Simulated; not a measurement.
One geometry of cis-Ni(H2O)2(acac)2 (C10H18NiO6), several levels of theory.

```yaml
crystal:
  periodic: [false, false, false]
  atoms:
    - {symbol: Ni, position_ang: [0.838853, 0.028250, 0.691925]}
    - {symbol: O, position_ang: [0.938417, -0.440230, 2.905279]}
    - {symbol: H, position_ang: [0.907668, -1.364182, 2.548279]}
    - {symbol: H, position_ang: [-0.009017, -0.220091, 3.014518]}
    - {symbol: O, position_ang: [2.954219, 0.468240, 1.044400]}
    - {symbol: H, position_ang: [2.860066, 0.337513, 2.011529]}
    - {symbol: H, position_ang: [2.713376, 1.419075, 0.941451]}
    - {symbol: O, position_ang: [-1.142587, -0.052450, 0.963494]}
    - {symbol: C, position_ang: [-1.904413, 0.940802, 0.694312]}
    - {symbol: C, position_ang: [-3.382731, 0.614570, 0.617290]}
    - {symbol: C, position_ang: [-1.485507, 2.277294, 0.477169]}
    - {symbol: C, position_ang: [-0.156376, 2.753655, 0.581731]}
    - {symbol: C, position_ang: [0.123313, 4.227475, 0.379714]}
    - {symbol: O, position_ang: [0.862272, 2.027676, 0.851969]}
    - {symbol: H, position_ang: [-4.018825, 1.505743, 0.462283]}
    - {symbol: H, position_ang: [-3.550695, -0.101876, -0.213901]}
    - {symbol: H, position_ang: [-3.695195, 0.095281, 1.546474]}
    - {symbol: H, position_ang: [-2.264781, 3.015625, 0.244063]}
    - {symbol: H, position_ang: [-0.793446, 4.825672, 0.224041]}
    - {symbol: H, position_ang: [0.789822, 4.351633, -0.499476]}
    - {symbol: H, position_ang: [0.675748, 4.624400, 1.256109]}
    - {symbol: O, position_ang: [0.983528, -1.956677, 0.800749]}
    - {symbol: C, position_ang: [0.763344, -2.727955, -0.201213]}
    - {symbol: C, position_ang: [0.724249, -4.207877, 0.114462]}
    - {symbol: C, position_ang: [0.574607, -2.295206, -1.531074]}
    - {symbol: C, position_ang: [0.610046, -0.949363, -1.991447]}
    - {symbol: C, position_ang: [0.457127, -0.687469, -3.477652]}
    - {symbol: O, position_ang: [0.774491, 0.091478, -1.274673]}
    - {symbol: H, position_ang: [0.531572, -4.834074, -0.775891]}
    - {symbol: H, position_ang: [1.688493, -4.513305, 0.571236]}
    - {symbol: H, position_ang: [-0.062804, -4.402123, 0.872607]}
    - {symbol: H, position_ang: [0.406973, -3.073934, -2.287450]}
    - {symbol: H, position_ang: [0.187381, -1.593094, -4.052228]}
    - {symbol: H, position_ang: [1.411308, -0.282073, -3.876413]}
    - {symbol: H, position_ang: [-0.310484, 0.097585, -3.633665]}
basis:
  gaussian: {orbitals: def2-SVP, initial_orbitals: start.molden}
magnetization: {spin_polarized: true, initial_magnetization: 2}
hamiltonian: {xc: {text: "exchange = 0.50*pbe_x + 0.50*exact_x\ncorrelation = pbe_c"}}
scf: {omitted_lower_state_checks: [starts]}
output: {orbitals: {seedname: orbitals}}
```

The file start.molden holds the orbitals of an earlier run on this structure, at another level or in another basis.

```sh
$ dft run in.yaml --threads 2 --pin off --events-out ev --progress --plain --max-ram 22528MiB --backend cuda --devices 0, --max-vram 18GiB
```

Output, abridged:

```
Functional definition: unnamed
3512 factors; integrals over basis functions are off by at most 1.4e-3 eV
mean field evaluation 1: about -63940.0256 eV, gradient 1.6e1 eV
mean field evaluation 2: about -63941.1092 eV, gradient 8.7e-1 eV
mean field evaluation 4: about -63941.4824 eV, gradient 1.9e-2 eV
mean field evaluation 8: about -63941.4824 eV, gradient 2.3e-5 eV
mean field -63941.48236880 eV, -2349.8061359599 hartree, gradient 2.3e-5 eV, S^2 2.003300; 0 other end points of the search recorded, 0 dependent functions left out
reference -63941.48240700 eV, -2349.8061373638 hartree; 78, 76 occupied and 267, 269 virtual orbitals, 3512 factors
Total energy: -63941.48240700 eV, -2349.8061373638 hartree
Checks for a lower state left out: starts
```

Hardware: 2 threads of AMD EPYC 7R13 on a shared host and a share (18 GiB) of an NVIDIA H100 80GB HBM3. Wall time 16 s.

First input, but with `hamiltonian: {xc: {text: "exchange = 0.85*pbe_x + 0.15*exact_x\ncorrelation = pbe_c"}}` (abridged; 9 s):

```
Functional definition: unnamed
mean field -63938.43089017 eV, -2349.6939961886 hartree, gradient 3.1e-5 eV, S^2 2.003273
Total energy: -63938.43095303 eV, -2349.6939984987 hartree
Checks for a lower state left out: starts
```

The first input with `hamiltonian: {xc: pbe}`, `correlation: {method: rpa}` and without the key `output` (abridged; 8.5 s):

```
Functional definition: PBE
mean field -63937.74238884 eV, -2349.6686942317 hartree, gradient 2.5e-6 eV, S^2 2.004723
21 core orbitals not correlated: weight in the atoms' cores, before any rotation towards them, 1.000 or more for the frozen orbitals, at most 0.000 for the correlated occupied ones
Total energy: -63911.56098824 eV, -2348.7065455059 hartree
Checks for a lower state left out: starts
```

As the first input, with `hamiltonian: {xc: {text: "exchange = 0.95*pbe_x + 0.05*exact_x\ncorrelation = pbe_c"}}` (abridged; 9 s):

```
Functional definition: unnamed
mean field -63937.92048016 eV, -2349.6752389669 hartree, gradient 2.3e-5 eV, S^2 2.003911
Total energy: -63937.92054943 eV, -2349.6752415124 hartree
Checks for a lower state left out: starts
```

As the first input, with `gaussian: {orbitals: def2-TZVP, fitting: {mean_field: def2-universal-jkfit}, initial_orbitals: start.molden}`, `hamiltonian: {xc: r2scan, dispersion: d4}`, `output: {forces: true, orbitals: {seedname: orbitals}}` (abridged; 16 s):

```
Functional definition: r2SCAN
mean field -63990.79918705 eV, -2351.6184956024 hartree, gradient 4.5e-5 eV, S^2 2.004366
Total energy: -63991.13302601 eV, -2351.6307639582 hartree
Atom 0 force    -0.088940    -0.002198     0.012939 eV/Å
Atom 1 force    -0.641501    -0.408203    -0.229830 eV/Å
Atom 2 force     0.083138     0.467020     0.287291 eV/Å
Atom 3 force     0.506336    -0.040015     0.028612 eV/Å
Atom 4 force    -0.319388     0.476123     0.519967 eV/Å
Atom 5 force     0.174829    -0.010200    -0.513072 eV/Å
Atom 6 force     0.243744    -0.503149    -0.045106 eV/Å
Atom 7 force    -0.320738     0.533284    -0.172409 eV/Å
Atom 8 force     0.219978    -0.018470     0.031726 eV/Å
Atom 9 force    -0.267414    -0.109851    -0.004792 eV/Å
Atom 10 force     0.015241     0.044485     0.001376 eV/Å
Atom 11 force    -0.075689    -0.247105     0.048074 eV/Å
Atom 12 force     0.096921     0.270147    -0.036257 eV/Å
Atom 13 force    -0.547757     0.276756    -0.146864 eV/Å
Atom 14 force     0.337553    -0.415299     0.076036 eV/Å
Atom 15 force     0.107925     0.349372     0.381041 eV/Å
Atom 16 force     0.168101     0.261801    -0.428912 eV/Å
Atom 17 force     0.395215    -0.379186     0.119183 eV/Å
Atom 18 force     0.428062    -0.323417     0.078283 eV/Å
Atom 19 force    -0.323591    -0.087390     0.407042 eV/Å
Atom 20 force    -0.271108    -0.213997    -0.398693 eV/Å
Atom 21 force    -0.079518    -0.286638    -0.566691 eV/Å
Atom 22 force     0.009651     0.238661    -0.075206 eV/Å
Atom 23 force     0.006555    -0.267683     0.100182 eV/Å
Atom 24 force     0.004935    -0.043134     0.020714 eV/Å
Atom 25 force     0.054200     0.036442     0.228094 eV/Å
Atom 26 force    -0.015164     0.102589    -0.280168 eV/Å
Atom 27 force    -0.038441    -0.551044    -0.273208 eV/Å
Atom 28 force     0.092338     0.332647     0.410837 eV/Å
Atom 29 force    -0.441328     0.171300    -0.226076 eV/Å
Atom 30 force     0.358069     0.123335    -0.367414 eV/Å
Atom 31 force     0.086055     0.395974     0.383559 eV/Å
Atom 32 force     0.130025     0.426041     0.306491 eV/Å
Atom 33 force    -0.447427    -0.207259     0.227724 eV/Å
Atom 34 force     0.359133    -0.391738     0.095526 eV/Å
Dipole moment:    -0.350509     0.048912     0.064701 e Å
Checks for a lower state left out: starts
```

Geometry: PBE-D4/def2-SVP.

Correlated methods freeze 21 core orbitals; core or outer-core shells of Ni are correlated, in sets that lack core-valence functions. Single mean-field runs in def2-TZVP are fitted with def2-universal-jkfit.
